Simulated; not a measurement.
Reactions of C₈H₁₈O (`CCCCCCCCO`).

Program: an electronic-structure code. Geometries: PBE0-D4/def2-TZVP. ΔE: electronic, gas phase. CCSD(T)/CBS adds triple-zeta CCSD(T) − MP2 to the extrapolated MP2 energy (def2 sets, frozen cores). This one scheme is used for every species. DFT in def2-TZVPP. For Se outer-core shells are correlated without core-valence functions, which leaves a few kJ/mol of doubt a bond. Scalar relativity is left out up to krypton. Each species was taken in one conformer, which may not be the lowest.

```json
{"reaction": "`CCCCCCCCO` + H₂ → `CCCCC` + `CCCO`", "PBE0-D4 (kJ/mol)": "-64"}
{"reaction": "`CCCCCCCCO` + `CCl` → `CCCCCCCCCl` + CH₃OH", "PBE0-D4 (kJ/mol)": "0"}
{"reaction": "`CCCCCCCCO` + `N=C=[Se]` → `CN=C=[Se]` + `CCCCCCCO`", "PBE0-D4 (kJ/mol)": "7"}
{"reaction": "`CCCCCCCCO` + `CCC` → `CCCCCCCO` + `CCCC`", "PBE0-D4 (kJ/mol)": "0"}
{"reaction": "`CCCCCCCCO` + `CCCCS` → `CCCCSCCCC` + `CCCCO`", "PBE0-D4 (kJ/mol)": "-2"}
{"reaction": "`CCCCCCCCO` + H–F → `CCCCF` + `CCCCO`", "PBE0-D4 (kJ/mol)": "30"}
{"reaction": "`CCCCCCCCO` + CH₄ → `CCCCO` + `CCCCC`", "PBE0-D4 (kJ/mol)": "6"}
{"reaction": "`CCCCCCCCO` + `N[SiH3]` → `OCCN[SiH3]` + `CCCCCC`", "PBE0-D4 (kJ/mol)": "26"}
{"reaction": "`CCCCCCCCO` + `CC` → `CCCCCCCO` + `CCC`", "PBE0-D4 (kJ/mol)": "0"}
{"reaction": "`CCCCCCCCO` + `COC(=O)O` → `CCCOC(=O)OC` + `CCCCCO`", "PBE0-D4 (kJ/mol)": "30"}
```

(1) Give the CCSD(T)/CBS values in the same order. (Best estimate.)

Largest T1 diagnostic: 0.016, for `N=C=[Se]`.

Answers

(1) The calculation gave: -60, -1, 13, 0, -1, 39, 8, 30, 0, 31 kJ/mol.

Wall-clock times of runs on species here (2 to 27 atoms): PBE0-D4/def2-TZVPP single point (25 runs), 0.05 to 12 s each on 2 to 5 threads, plus one NVIDIA H100 GPU for 8 of the runs; PBE0-D4/def2-TZVP vibrational analysis (17 runs), 0.15 s to 4.7 min each on 2 to 4 threads. They ran on various AMD EPYC and Arm Neoverse processors (where recorded). Some hosts and some GPUs were shared, so the times are rough. The program was a development build.
